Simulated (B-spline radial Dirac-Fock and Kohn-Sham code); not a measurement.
How the binding energies of Bk⁴⁰⁺ add up

System: Bk⁴⁰⁺ in the configuration [Kr] 4d10 4f11; nuclear rms radius 5.8153 fm (A = 247).

The run's input, task.json:

```json
{"items": [{
  "Z": 97,
  "q": 40,
  "cfg": [[1, 0, 2], [2, 0, 2], [2, 1, 6], [3, 0, 2], [3, 1, 6], [3, 2, 10], [4, 0, 2], [4, 1, 6], [4, 2, 10], [4, 3, 11]],
  "A": 247,
  "rrms": 5.8153,
  "do": ["binding"]
}]}
```

Command: `python xray_run.py task.json out`

The computed values come from a radial B-spline solver: Dirac-Fock energy differences between relaxed states, corrected for Breit and QED terms. Correlation and solid-state effects are left out. Energies are counted from the vacuum level.

All terms are in eV, carry their sign (relaxation lowers the binding energy) and add up to the binding energy; ⟨r⟩ is the mean radius of the orbital in the initial state.

```csv
subshell,−ε (Koopmans),relaxation,Breit,self-energy,vacuum polarisation,binding energy,⟨r⟩ (bohr)
K,134061.3,-87.07,-577.70,-425.08,115.06,133086.5,0.013
L1,26952.4,-44.12,-74.42,-72.29,19.04,26780.6,0.052
L2,26068.0,-50.14,-123.01,-8.44,2.74,25889.2,0.042
L3,21062.1,-43.18,-63.11,-6.85,-0.52,20948.4,0.053
M1,8077.0,-18.32,-15.78,-17.17,4.54,8030.2,0.135
M2,7675.3,-19.87,-26.05,-2.53,0.74,7627.5,0.127
M3,6487.5,-16.54,-12.78,-1.95,-0.15,6456.1,0.146
M4,5866.4,-19.90,-11.70,0.92,-0.17,5835.5,0.126
M5,5634.2,-18.80,-8.00,0.34,-0.16,5607.6,0.131
N1,3152.7,-3.83,-4.47,-4.93,1.31,3140.8,0.288
N2,2967.1,-4.05,-7.15,-0.71,0.22,2955.4,0.285
N3,2628.2,-3.00,-3.33,-0.56,-0.04,2621.3,0.317
N4,2335.2,-3.38,-2.79,0.23,-0.05,2329.2,0.309
N5,2271.9,-3.05,-1.80,0.08,-0.04,2267.1,0.319
"N6,7",1890.9,-3.76,-0.61,0.18,-0.03,1886.6,0.300
```

For the deepest level, K (1s), the Breit terms make up -0.434 % of the binding energy, QED -0.233 % and orbital relaxation -0.065 %.

Spin-orbit splittings: 2p 4940.8 eV, 3p 1171.5 eV, 3d 228.0 eV, 4p 334.2 eV, 4d 62.17 eV.

Going to the tabulated ground configuration of the next ion removes an electron from N6,7 (4f), computed at 1886.6 eV. NIST lists 1800 ± 90 eV as the ionisation energy of this species (theoretical), -86.64 eV from the computed value, within the stated uncertainty.
